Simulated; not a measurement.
Consider the substitution at a C–N bond: `O=C=CNCO` + `NBO` → `OBNCO` + `NC=C=O`.

Gas-phase electronic energies from the program, PBE0-D4/def2-TZVP geometries. CCSD(T)/CBS is the MP2 limit (def2-TZVPP, def2-QZVPP) plus CCSD(T) − MP2 in def2-TZVPP, frozen cores. This one scheme is used for every species. DFT in def2-TZVPP. B3LYP here is the variant with VWN-RPA as its local correlation; programs differ in this. One conformer a species, not always the lowest.

| level | ΔE (kcal/mol) | difference from CCSD(T)/CBS |
| --- | --- | --- |
| PBE-D4 | -1.1 | -0.3 |
| r2SCAN-D4 | -0.6 | 0.2 |
| B3LYP-D4 | -1.0 | -0.2 |
| ωB97X-V | -0.9 | -0.1 |
| ωB97M-V | -0.9 | -0.1 |
| B2PLYP | -0.9 | -0.1 |
| PBE0 | -1.1 | -0.3 |
| B3LYP | -1.1 | -0.3 |
| MP2/def2-TZVPP | -0.6 | 0.2 |
| SCS-MP2/def2-TZVPP | -0.7 | 0.1 |
| CCSD(T)/def2-TZVPP | -1.0 | -0.2 |
| HF/def2-QZVPP | -0.6 | 0.2 |
| MP2/def2-QZVPP | -0.4 | 0.4 |
| HF/CBS(def2) | -0.6 | 0.2 |
| MP2/CBS(def2) | -0.4 | 0.4 |
| CCSD/CBS(def2) | -0.7 | 0.1 |
| CCSD(T)/CBS | -0.8 | 0 |

Largest T1 diagnostic among the species: 0.015.

CCSD(T)/CBS has its own doubt, a few kJ/mol and more with outer-core shells, so smaller differences from it don't rank the levels.

Wall-clock times of runs on species here (7 to 11 atoms): PBE-D4/def2-TZVPP single point (4 runs), 1.4 to 2.8 s each on 2 to 4 threads; PBE0-D4/def2-TZVP vibrational analysis (2 runs), 47 to 62 s each on 2 threads. They ran on various AMD EPYC and Arm Neoverse processors (where recorded). Some hosts were shared, and the program was a development build.
